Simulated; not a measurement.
The thorium ion Th3+, configuration [Rn] 5f1 (the NIST ground configuration).

Method: scalar-relativistic Kohn-Sham, BP86, spin-polarised, spherical densities, finite nucleus; open shells are filled with parallel spins first (spin-orbit coupling, left out, can overturn this in heavy ions); Fermi nuclear charge, rms radius 5.7848 fm; computed with a radial shooting solver on a logarithmic mesh with Libxc functionals.

Energy parts (hartree):
| part | energy |
|---|---|
| total | -26434.8294 |
| kinetic | 30778.4961 |
| electron-nucleus | -66573.3471 |
| Hartree | 9815.5779 |
| exchange-correlation | -455.5563 |

Orbitals (lengths in bohr, moments of r in powers of bohr):
1s up: occ. 1; eigenvalue (hartree) -4040.216; <1/r> 117.9
1s down: occ. 1; eigenvalue (hartree) -4040.216; <1/r> 117.9
2s up: occ. 1; eigenvalue (hartree) -749.8230; <1/r> 27.78
2s down: occ. 1; eigenvalue (hartree) -749.8230; <1/r> 27.78
2p up: occ. 3; eigenvalue (hartree) -628.0816; <1/r> 23.49
2p down: occ. 3; eigenvalue (hartree) -628.0816; <1/r> 23.49
3s up: occ. 1; eigenvalue (hartree) -188.4332; <1/r> 10.26
3s down: occ. 1; eigenvalue (hartree) -188.4307; <1/r> 10.26
3p up: occ. 3; eigenvalue (hartree) -154.4184; <1/r> 9.045
3p down: occ. 3; eigenvalue (hartree) -154.4158; <1/r> 9.045
3d up: occ. 5; eigenvalue (hartree) -123.7839; <1/r> 8.413
3d down: occ. 5; eigenvalue (hartree) -123.7819; <1/r> 8.414
4s up: occ. 1; eigenvalue (hartree) -47.86358; <1/r> 4.469
4s down: occ. 1; eigenvalue (hartree) -47.86185; <1/r> 4.469
4p up: occ. 3; eigenvalue (hartree) -36.73520; <1/r> 3.953
4p down: occ. 3; eigenvalue (hartree) -36.73377; <1/r> 3.953
4d up: occ. 5; eigenvalue (hartree) -25.15621; <1/r> 3.570
4d down: occ. 5; eigenvalue (hartree) -25.15469; <1/r> 3.570
4f up: occ. 7; eigenvalue (hartree) -12.76119; <1/r> 3.221
4f down: occ. 7; eigenvalue (hartree) -12.75874; <1/r> 3.221
5s up: occ. 1; eigenvalue (hartree) -11.05385; <1/r> 1.993
5s down: occ. 1; eigenvalue (hartree) -11.04501; <1/r> 1.994
5p up: occ. 3; eigenvalue (hartree) -7.66594; <1/r> 1.722
5p down: occ. 3; eigenvalue (hartree) -7.65360; <1/r> 1.724
5d up: occ. 5; eigenvalue (hartree) -4.01324; <1/r> 1.415
5d down: occ. 5; eigenvalue (hartree) -3.99650; <1/r> 1.416
5f up: occ. 1; eigenvalue (hartree) -0.84656; <1/r> 0.8409
5f down: occ. 0; eigenvalue (hartree) -0.82727; <1/r> 0.8384
6s up: occ. 1; eigenvalue (hartree) -2.40587; <1/r> 0.8501
6s down: occ. 1; eigenvalue (hartree) -2.38516; <1/r> 0.8490
6p up: occ. 3; eigenvalue (hartree) -1.58739; <1/r> 0.6889
6p down: occ. 3; eigenvalue (hartree) -1.56980; <1/r> 0.6869

The highest occupied level is 5f up at -23.036 eV. Spin moment in Bohr magnetons: 1. For comparison, the ionisation energy in NIST's Atomic Spectra Database is 28.65 eV (measured). In exact Kohn-Sham theory the highest level is minus the ionisation energy, but local and semilocal functionals leave it too shallow, through self-interaction and a potential that decays too fast; potentials with the right tail come closer. The electron density at the nucleus is 5.731e+06 e/bohr^3 (large components only). Summed over all electrons, <r^2> = 52.27 bohr^2, which gives a Langevin (diamagnetic) susceptibility term of -41.4 x 10^-6 cm^3/mol. The spin density at the nucleus is -3.555 e/bohr^3 (1s 0.012, 2s -0.152, 3s -1.399, 4s 1.383, 5s -7.130, 6s 3.730).

Timing: the run behind this took 0.27 s on one thread (processor not recorded).
